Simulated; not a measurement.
Input and output for Fe tetrafluorophthalocyanine (C₃₂H₁₂F₄FeN₈).

```yaml
crystal:
  periodic: [false, false, false]
  atoms:
    - {symbol: F, position_ang: [-7.706425, -1.341857, 0.002217]}
    - {symbol: C, position_ang: [-6.530293, -0.691043, 0.002462]}
    - {symbol: C, position_ang: [-6.554378, 0.722730, 0.001411]}
    - {symbol: C, position_ang: [-5.355327, 1.442704, 0.001833]}
    - {symbol: C, position_ang: [-4.154566, 0.714643, 0.003202]}
    - {symbol: C, position_ang: [-4.154172, -0.698259, 0.003816]}
    - {symbol: C, position_ang: [-5.345735, -1.434991, 0.003521]}
    - {symbol: C, position_ang: [-2.756606, -1.112187, 0.003810]}
    - {symbol: N, position_ang: [-2.390179, -2.383517, 0.003408]}
    - {symbol: C, position_ang: [-1.120954, -2.755455, 0.002159]}
    - {symbol: N, position_ang: [-0.000696, -1.933999, 0.001480]}
    - {symbol: C, position_ang: [1.116897, -2.759597, 0.000068]}
    - {symbol: N, position_ang: [2.388723, -2.395992, -0.000375]}
    - {symbol: C, position_ang: [2.758387, -1.124659, -0.000157]}
    - {symbol: N, position_ang: [1.933078, -0.005453, 0.000020]}
    - {symbol: C, position_ang: [2.754668, 1.113086, 0.000619]}
    - {symbol: N, position_ang: [2.387707, 2.384129, 0.001261]}
    - {symbol: C, position_ang: [1.118596, 2.756199, 0.001650]}
    - {symbol: N, position_ang: [-0.001647, 1.934719, 0.001971]}
    - {symbol: C, position_ang: [-1.119337, 2.760351, 0.002171]}
    - {symbol: N, position_ang: [-2.391084, 2.396782, 0.002205]}
    - {symbol: C, position_ang: [-2.761089, 1.125614, 0.002736]}
    - {symbol: N, position_ang: [-1.935410, 0.006410, 0.003394]}
    - {symbol: C, position_ang: [-0.704743, 4.156595, 0.002011]}
    - {symbol: C, position_ang: [-1.443465, 5.347955, 0.001191]}
    - {symbol: C, position_ang: [-0.701142, 6.532602, 0.000114]}
    - {symbol: F, position_ang: [-1.350865, 7.710224, -0.001088]}
    - {symbol: C, position_ang: [0.712231, 6.553168, -0.000595]}
    - {symbol: C, position_ang: [1.433762, 5.353738, 0.000029]}
    - {symbol: C, position_ang: [0.707341, 4.153158, 0.001464]}
    - {symbol: C, position_ang: [4.152186, 0.698882, 0.000456]}
    - {symbol: C, position_ang: [5.344369, 1.434706, 0.001367]}
    - {symbol: C, position_ang: [6.528491, 0.689980, 0.002137]}
    - {symbol: F, position_ang: [7.705048, 1.340103, 0.003312]}
    - {symbol: C, position_ang: [6.551871, -0.723799, 0.001754]}
    - {symbol: C, position_ang: [5.352199, -1.442922, 0.000367]}
    - {symbol: C, position_ang: [4.151977, -0.714105, -0.000100]}
    - {symbol: C, position_ang: [0.702334, -4.155768, -0.001059]}
    - {symbol: C, position_ang: [1.441068, -5.347171, -0.003961]}
    - {symbol: C, position_ang: [0.698632, -6.531796, -0.004607]}
    - {symbol: F, position_ang: [1.348343, -7.709488, -0.007477]}
    - {symbol: C, position_ang: [-0.714705, -6.552338, -0.002844]}
    - {symbol: C, position_ang: [-1.436299, -5.352901, -0.000146]}
    - {symbol: C, position_ang: [-0.709689, -4.152381, 0.000962]}
    - {symbol: H, position_ang: [-7.530946, 1.227677, 0.000626]}
    - {symbol: H, position_ang: [-5.343913, 2.542076, 0.000813]}
    - {symbol: H, position_ang: [-5.356960, -2.533241, 0.004410]}
    - {symbol: H, position_ang: [-2.541823, 5.357073, 0.001912]}
    - {symbol: H, position_ang: [1.218304, 7.529342, -0.001219]}
    - {symbol: H, position_ang: [2.533123, 5.343741, -0.001087]}
    - {symbol: H, position_ang: [5.356457, 2.532998, 0.001879]}
    - {symbol: H, position_ang: [7.528041, -1.229494, 0.002497]}
    - {symbol: H, position_ang: [5.339693, -2.542252, 0.000143]}
    - {symbol: H, position_ang: [2.539393, -5.356738, -0.005266]}
    - {symbol: H, position_ang: [-1.220538, -7.528655, -0.004141]}
    - {symbol: H, position_ang: [-2.535611, -5.342763, 0.000656]}
    - {symbol: Fe, position_ang: [-0.001121, 0.000542, 0.001807]}
basis:
  gaussian: {orbitals: STO-3G, final_grid: {core_spheres: 5, valence_spheres: 4, degree: 11}}
magnetization: {spin_polarized: true, initial_magnetization: 2}
hamiltonian: {xc: {name: PBE0}, dispersion: d3bjatm}
accuracy: high
scf: {lower_state_search: off}
output: {forces: true}
```

```sh
$ dft run in.yaml --threads 4 --pin off --events-out ev --progress --plain --max-ram 66560MiB --backend cuda --devices 0, --max-vram 37GiB
```

Output, abridged:

```
Functional definition: PBE0
6588 factors; integrals over basis functions are off by at most 2.3e-7 eV
mean field evaluation 1: about -89101.6188 eV, gradient 1.3e2 eV
mean field evaluation 2: about -88063.3894 eV, gradient 3.2e2 eV
mean field evaluation 4: about -89076.2217 eV, gradient 1.4e2 eV
mean field evaluation 8: about -89389.4083 eV, gradient 1.1e1 eV
mean field evaluation 16: about -89403.9622 eV, gradient 7.6e-1 eV
mean field evaluation 32: about -89404.7787 eV, gradient 7.5e-8 eV
mean field -89404.77866880 eV, -3285.5650153428 hartree, gradient 2.6e-8 eV, S^2 3.271850; 0 other end points of the search recorded, 0 dependent functions left out
reference -89404.77867348 eV, -3285.5650155150 hartree; 162, 160 occupied and 88, 90 virtual orbitals, 6588 factors
Total energy: -89407.20170672 eV, -3285.6540603440 hartree
Atom 0 force    -1.060924    -0.682241    -0.000529 eV/Å
Atom 1 force     0.015521     0.057239     0.002266 eV/Å
Atom 2 force     0.450317     1.221402     0.000822 eV/Å
Atom 3 force    -0.435200     0.160556     0.001838 eV/Å
Atom 4 force    -0.225793    -0.340582    -0.006724 eV/Å
Atom 5 force     0.105171    -0.092046     0.000394 eV/Å
Atom 6 force     0.449162    -0.247981     0.000489 eV/Å
Atom 7 force    -1.536343    -0.564489     0.000616 eV/Å
Atom 8 force    -1.246448    -1.600692     0.001631 eV/Å
Atom 9 force    -0.592051    -1.444189     0.002326 eV/Å
Atom 10 force     0.731368     3.380444    -0.001284 eV/Å
Atom 11 force    -0.335951    -0.450512     0.000048 eV/Å
Atom 12 force     1.869183    -1.811190    -0.002819 eV/Å
Atom 13 force     0.581903     0.554873    -0.001022 eV/Å
Atom 14 force    -3.850382    -0.879831     0.004736 eV/Å
Atom 15 force     1.528404     0.559050    -0.002349 eV/Å
Atom 16 force     1.253188     1.607221    -0.000160 eV/Å
Atom 17 force     0.590129     1.444130    -0.000815 eV/Å
Atom 18 force    -0.734792    -3.376452    -0.000107 eV/Å
Atom 19 force     0.342302     0.452544     0.001723 eV/Å
Atom 20 force    -1.874064     1.812760    -0.000640 eV/Å
Atom 21 force    -0.577004    -0.563414     0.002895 eV/Å
Atom 22 force     3.852487     0.885741    -0.001714 eV/Å
Atom 23 force     0.092120     0.284049    -0.002120 eV/Å
Atom 24 force    -0.222629    -0.594430     0.001692 eV/Å
Atom 25 force     0.111330     0.051119     0.000648 eV/Å
Atom 26 force    -0.694120     1.069544    -0.000599 eV/Å
Atom 27 force     1.172525    -0.501267     0.001621 eV/Å
Atom 28 force     0.200216     0.516422     0.001552 eV/Å
Atom 29 force    -0.287324     0.021990    -0.003392 eV/Å
Atom 30 force    -0.103290     0.086698     0.000208 eV/Å
Atom 31 force    -0.452559     0.250071     0.002567 eV/Å
Atom 32 force    -0.013053    -0.056333    -0.003032 eV/Å
Atom 33 force     1.059264     0.681495     0.002110 eV/Å
Atom 34 force    -0.457948    -1.221763    -0.001332 eV/Å
Atom 35 force     0.439218    -0.157862     0.000371 eV/Å
Atom 36 force     0.226038     0.344881     0.002452 eV/Å
Atom 37 force    -0.087709    -0.289914     0.003016 eV/Å
Atom 38 force     0.218853     0.591940     0.002113 eV/Å
Atom 39 force    -0.107708    -0.050899     0.000789 eV/Å
Atom 40 force     0.692331    -1.066748    -0.003532 eV/Å
Atom 41 force    -1.174908     0.500373     0.000648 eV/Å
Atom 42 force    -0.193751    -0.516770     0.001601 eV/Å
Atom 43 force     0.282309    -0.023689    -0.006298 eV/Å
Atom 44 force     0.136794    -0.134695    -0.000686 eV/Å
Atom 45 force    -0.066603    -0.150310     0.000623 eV/Å
Atom 46 force     0.143477     0.200952    -0.001136 eV/Å
Atom 47 force     0.186978    -0.149334    -0.001631 eV/Å
Atom 48 force    -0.126371    -0.123272    -0.001597 eV/Å
Atom 49 force    -0.166486     0.071833     0.001610 eV/Å
Atom 50 force    -0.142657    -0.202855    -0.000288 eV/Å
Atom 51 force    -0.135546     0.134765    -0.000285 eV/Å
Atom 52 force     0.067614     0.148843    -0.000160 eV/Å
Atom 53 force    -0.185669     0.151264    -0.000624 eV/Å
Atom 54 force     0.125440     0.124663     0.000821 eV/Å
Atom 55 force     0.164573    -0.072106     0.000774 eV/Å
Atom 56 force    -0.000933    -0.000999    -0.000125 eV/Å
Dipole moment:    -0.000066    -0.000277    -0.000346 e Å
Checks for a lower state left out: stability, starts, cluster_reference, orbital_swaps, neighbouring_geometries, increment
```

It took 44 s on 4 threads of AMD EPYC 7R13 on a shared host and a share (37 GiB) of an NVIDIA H100 80GB HBM3, peak host memory 4.4 GiB.

The charge 0 triplet is spin-contaminated (final ⟨S²⟩ up to 3.27, 2.00 for a pure state).
